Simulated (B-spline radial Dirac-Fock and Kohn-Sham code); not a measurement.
## Form factor and incoherent scattering function of At⁷⁵⁺

System: At⁷⁵⁺, configuration [He] 2s2 2p6.

Input file task.json (cfg lists n, l and occupation; rrms is the nuclear radius in fm):

```json
{"items": [{
  "Z": 85,
  "q": 75,
  "cfg": [[1, 0, 2], [2, 0, 2], [2, 1, 6]],
  "A": 210,
  "rrms": 5.5391,
  "do": ["scatter"],
  "s": [0.0, 0.05, 0.1, 0.15, 0.2, 0.25, 0.3, 0.35, 0.4, 0.45, 0.5, 0.6, 0.7, 0.8, 0.9, 1.0, 1.1, 1.2, 1.4, 1.6, 1.8, 2.0, 2.5, 3.0, 3.5, 4.0, 5.0, 6.0],
  "pz": [0, 0.1, 0.15, 0.22, 0.32, 0.46, 0.68, 1.0, 1.5, 2.2, 3.2, 4.7, 6.8, 10.0, 15.0, 22.0, 32.0, 47.0, 69.0, 100.0, 150.0],
  "hv_scatter": [2000, 5000, 10000, 50000, 100000, 200000, 500000, 1000000]
}]}
```

Launch: `python xray_run.py task.json out`

Calculated with a radial finite-basis atomic code, using Dirac-Fock orbitals of the configuration average with a finite nucleus. f₀ is the Fourier transform of the spherical electron density, S the Waller-Hartree incoherent function, and s = sin θ/λ.

```
s (Å⁻¹)      f₀      S
      0  10.000  0.000
   0.05   9.999  0.001
    0.1   9.997  0.003
   0.15   9.994  0.007
    0.2   9.990  0.012
   0.25   9.984  0.018
    0.3   9.977  0.027
   0.35   9.969  0.036
    0.4   9.960  0.047
   0.45   9.949  0.060
    0.5   9.938  0.074
    0.6   9.910  0.106
    0.7   9.878  0.143
    0.8   9.841  0.187
    0.9   9.799  0.235
      1   9.753  0.289
    1.1   9.703  0.348
    1.2   9.647  0.412
    1.4   9.524  0.554
    1.6   9.385  0.714
    1.8   9.231  0.889
      2   9.062  1.080
    2.5   8.589  1.606
      3   8.056  2.182
    3.5   7.486  2.783
      4   6.900  3.384
      5   5.744  4.520
      6   4.699  5.501
```

f₀ starts at the number of electrons, 10, and has fallen to half at s ≈ 5.71 Å⁻¹. The sum of ⟨r²⟩ over the electrons is 0.03406 bohr².
